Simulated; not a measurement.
Values are calculated unless marked as measured or tabulated.
Mt, 109 electrons, occupied as [Rn] 5f14 6d7 7s2 (a chosen configuration; the ground configuration is not known). Code: a radial shooting solver on a logarithmic mesh with Libxc functionals. Model: scalar-relativistic Kohn-Sham, HCTH/407, spin-unpolarised, spherical densities, point nucleus.

Local quantities along the radius. ELF = 1/(1 + alpha^2) is the electron localisation function; alpha = (tau - tau_W)/tau_unif compares the Pauli kinetic energy density with that of the uniform gas; s = |grad rho|/(2 (3 pi^2)^(1/3) rho^(4/3)) is the reduced gradient; -r V(r) is the screened charge that the Kohn-Sham potential presents (atomic units). tau is taken from the large components.

r (bohr)     ELF    alpha       s    -r V(r)
0.0006463  1.000  0.01264   1.211      108.5
0.0008972  1.000  0.01610   1.029      108.2
0.001256   1.000  0.02150  0.8942      107.9
0.001743   0.999  0.03013  0.8048      107.5
0.002439   0.998  0.04593  0.7509      106.9
0.003386   0.994  0.07644  0.7326      106.1
0.004738   0.979   0.1462  0.7464      105.0
0.006577   0.910   0.3150  0.7808      103.5
0.009203   0.646   0.7409  0.7822      101.6
0.01278    0.356    1.344  0.6178      99.16
0.01788    0.413    1.193  0.3430      95.99
0.02482    0.683   0.6812  0.2955      92.03
0.03473    0.736   0.5989  0.4151      86.98
0.04821    0.454    1.096  0.4659      80.95
0.06746    0.413    1.192  0.2222      73.64
0.09365    0.690   0.6706  0.2691      65.41
0.131      0.466    1.071  0.4207      56.09
0.1819     0.445    1.116  0.1675      46.48
0.2546     0.702   0.6523  0.3395      36.68
0.3534     0.332    1.420  0.4931      27.81
0.4945     0.570   0.8680  0.2126      19.75
0.692      0.573   0.8639  0.4222      12.86
0.9606     0.453    1.100  0.4951      7.905
1.344      0.506   0.9877  0.5850      4.558
1.866      0.432    1.146  0.7151      2.533
2.611      0.421    1.173  0.9734      1.414
3.625      0.286    1.578   1.738     0.7109
5.072      0.067    3.724   3.685     0.7235
7.041      0.003    19.52   12.11     0.1844
9.853      0.000    300.9   57.98  -0.006949

On this mesh the ELF has minima near r = 0.015, 0.057, 0.16, 0.35, 0.96 bohr, which separate the shells, and maxima near 0.029 (0.75), 0.094 (0.69), 0.25 (0.70), 0.58 (0.65), 1.3 (0.51).

Self-consistent cycle (total energy in hartree, residual of the potential): 1: -43721.55985, 2e+01; 2: -43725.51616, 1e+01; 3: -43722.91323, 2e+00; 4: -43721.88386, 2e-01; 5: -43721.90669, 2e-02; 6: -43721.90955, 6e-03; 7: -43721.91016, 1e-02; 8: -43721.91055, 1e-03; 9: -43721.91057, 3e-04; 10: -43721.91057, 7e-06; 11: -43721.91057, 2e-06; 12: -43721.91057, 3e-07; 13: -43721.91057, 2e-07; 14: -43721.91057, 9e-09.

Timing: the run behind this took 0.24 s of wall time on one thread (processor not recorded).
